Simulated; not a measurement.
Species: Cd11+. Configuration: [Kr] 4d1.

All-electron calculation, scalar-relativistic Kohn-Sham, LDA (Slater exchange, Perdew-Wang correlation), spin-polarised, spherical densities, point nucleus; open shells are filled with parallel spins first (spin-orbit coupling, left out, can overturn this in heavy ions). Program: a radial shooting solver on a logarithmic mesh with Libxc functionals.

Energy parts (hartree):
| part | energy |
|---|---|
| total | -5551.49003 |
| kinetic | 5777.50442 |
| electron-nucleus | -13111.83792 |
| Hartree | 1923.89311 |
| exchange-correlation | -141.04964 |

Orbitals (lengths in bohr, moments of r in powers of bohr; <r^-3> diverges for s and p1/2; r(max) is where P^2 peaks):
orbital  occ.  eigenvalue (hartree)   r(max)  <r^-3>
1s up       1             -982.1591  0.01970       -
1s down     1             -982.1588  0.01970       -
2s up       1             -153.2020   0.1113       -
2s down     1             -153.1890   0.1113       -
2p up       3             -138.4362  0.08901    4064
2p down     3             -138.4258  0.08900    4064
3s up       1             -35.28777   0.3237       -
3s down     1             -35.27855   0.3237       -
3p up       3             -30.44500   0.3166   742.0
3p down     3             -30.43502   0.3166   742.1
3d up       5             -22.87848   0.2642   102.2
3d down     5             -22.86545   0.2643   102.2
4s up       1             -11.54775   0.7717       -
4s down     1             -11.49915   0.7712       -
4p up       3              -9.98820   0.8072   158.7
4p down     3              -9.93916   0.8067   158.9
4d up       1              -7.61739   0.8655   18.71
4d down     0              -7.56881   0.8651   18.71
5s up       0              -5.43424    1.568       -
5s down     0              -5.40630    1.571       -
5p up       0              -4.84481    1.673   52.43
5p down     0              -4.82022    1.678   51.94

The highest occupied level is 4d up at -207.28 eV. Summed over all electrons, <r^2> = 10.28 bohr^2, which gives a Langevin (diamagnetic) susceptibility term of -8.14 x 10^-6 cm^3/mol.

The run behind this took 0.26 s of wall time on one thread (processor not recorded).
